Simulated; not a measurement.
Intended: tert-butanol (C₄H₁₀O), singlet, at a GFN2-xTB geometry, CCSD/STO-3G.

Input for the program:
Input:
```yaml
crystal:
  periodic: [false, false, false]
  atoms:
    - {symbol: C, position: [-0.09595435, -1.37900221, -0.63235794]}
    - {symbol: C, position_ang: [-0.00858858, 0.00214056, 0.02848589]}
    - {symbol: C, position_ang: [-0.50866758, 1.07957765, -0.94154145]}
    - {symbol: C, position_ang: [1.42871705, 0.29720240, 0.45618667]}
    - {symbol: O, position_ang: [-0.78289461, 0.02189772, 1.21917324]}
    - {symbol: H, position_ang: [0.54676794, -1.42221073, -1.50718596]}
    - {symbol: H, position_ang: [0.21686821, -2.14623198, 0.07195239]}
    - {symbol: H, position_ang: [-1.11835375, -1.59064795, -0.94283205]}
    - {symbol: H, position_ang: [-0.48794541, 2.05242328, -0.45605771]}
    - {symbol: H, position_ang: [0.12084258, 1.11507526, -1.82626732]}
    - {symbol: H, position_ang: [-1.53138047, 0.86979942, -1.25225042]}
    - {symbol: H, position_ang: [2.08967227, 0.29979049, -0.40550846]}
    - {symbol: H, position_ang: [1.76209921, -0.45800822, 1.16245756]}
    - {symbol: H, position_ang: [1.47267483, 1.26612584, 0.94563571]}
    - {symbol: H, position_ang: [-1.70112776, -0.16080754, 0.99203142]}
basis:
  gaussian:
    orbitals: STO-3G
magnetization: {spin_polarized: false}
correlation: {method: ccsd}
```

What the program printed (banner, timings and long lists left out):

```
Error: invalid value for `crystal.atoms`: an atom of a molecule in open space has symbol and position_ang alone
```

Question: Diagnose this run.

Answer: position was typed without its unit. The program stops before any SCF cycle: `Error: invalid value for 'crystal.atoms': an atom of a molecule in open space has symbol and position_ang alone`. Mend: position_ang.
```diff
   atoms:
-    - {symbol: C, position: [-0.09595435, -1.37900221, -0.63235794]}
+    - {symbol: C, position_ang: [-0.09595435, -1.37900221, -0.63235794]}
```
The mended run converges to -229.61348 Eh.
